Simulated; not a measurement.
All-electron atom: Rf4+ in [Rn] 5f14 (the NIST ground configuration).

Method: scalar-relativistic Kohn-Sham, PBE, spin-unpolarised, spherical densities, finite nucleus; Fermi nuclear charge, rms radius 5.95 fm (estimated from 0.836 A^(1/3) + 0.57 fm); computed with a radial shooting solver on a logarithmic mesh with Libxc functionals.

Energy parts (eV):
total: -1046498.70
kinetic: 1308855.24
electron-nucleus: -2717145.30
Hartree: 377887.38
exchange-correlation: -16096.02

Orbitals (lengths in bohr, moments of r in powers of bohr; r(max) is where P^2 peaks):
\begin{tabular}{lrrrrr}
orbital & occ. & eigenvalue (eV) & <r^2> & <r^4> & r(max) \\ \hline
1s & 2 & -157684.4 & 0.0001812 & 9.865e-08 & 0.006353 \\
2s & 2 & -31018.18 & 0.002660 & 0.00001262 & 0.03947 \\
2p & 6 & -24451.09 & 0.002577 & 0.00001338 & 0.03521 \\
3s & 2 & -8157.018 & 0.01713 & 0.0004447 & 0.1129 \\
3p & 6 & -6382.232 & 0.01949 & 0.0005948 & 0.1190 \\
3d & 10 & -5128.282 & 0.01645 & 0.0004697 & 0.09804 \\
4s & 2 & -2251.065 & 0.07716 & 0.008481 & 0.2503 \\
4p & 6 & -1674.563 & 0.09384 & 0.01274 & 0.2739 \\
4d & 10 & -1196.572 & 0.1012 & 0.01556 & 0.2764 \\
4f & 14 & -725.8867 & 0.09404 & 0.01512 & 0.2350 \\
5s & 2 & -562.4803 & 0.3085 & 0.1325 & 0.5051 \\
5p & 6 & -375.3502 & 0.4038 & 0.2310 & 0.5695 \\
5d & 10 & -208.3977 & 0.5374 & 0.4313 & 0.6318 \\
5f & 14 & -56.2863 & 1.032 & 2.026 & 0.7412 \\
6s & 2 & -115.9676 & 1.440 & 2.954 & 1.046 \\
6p & 6 & -71.4957 & 2.269 & 7.534 & 1.274 \\
\end{tabular}

The highest occupied level is 5f at -56.286 eV. The density falls to 0.001 e/bohr^3 at r = 3.05 bohr. The electron density at the nucleus is 1.951e+07 e/bohr^3 (large components only). For comparison, the ionisation energy in NIST's Atomic Spectra Database is 64 eV (theoretical). In exact Kohn-Sham theory the highest level is minus the ionisation energy, but local and semilocal functionals leave it too shallow, through self-interaction and a potential that decays too fast; potentials with the right tail come closer.

Beside tabulated values, note that scalar-relativistic runs lack spin-orbit coupling.

Run time: the run behind this took 0.24 s of wall time on one thread (processor not recorded).
